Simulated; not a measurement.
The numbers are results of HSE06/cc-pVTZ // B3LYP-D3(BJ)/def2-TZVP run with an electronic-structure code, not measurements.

Input:
```yaml
crystal:
  periodic: [false, false, false]
  atoms:
    - { symbol: O, position_ang: [1.453284, -0.547284, 0.060125] }
    - { symbol: Si, position_ang: [0.032373, -0.012192, 0.001332] }
    - { symbol: H, position_ang: [-1.174581, -0.86867, -0.048075] }
    - { symbol: H, position_ang: [-0.311076, 1.428147, -0.013382] }
basis:
  gaussian: { orbitals: cc-pVTZ }
hamiltonian:
  xc: hse06
```

Output:

```
Functional definition: HSE06
571 factors; their error is unknown
50 factors; integrals over basis functions are off by at most 2.0e-6 eV
mean field evaluation 1: about -9944.6297 eV, gradient 6.3e1 eV
mean field evaluation 2: about -9865.0283 eV, gradient 1.8e2 eV
mean field evaluation 4: about -9951.7281 eV, gradient 5.1e0 eV
mean field evaluation 8: about -9951.8208 eV, gradient 1.7e-1 eV
mean field -9951.82083718 eV, -365.7226701798 hartree, gradient 4.2e-5 eV, S^2 0.000000; 0 other end points of the search recorded, 0 dependent functions left out
reference -9951.82086664 eV, -365.7226712626 hartree; 12, 12 occupied and 80, 80 virtual orbitals, 571 factors
Total energy: -9951.82086664 eV, -365.7226712626 hartree
```
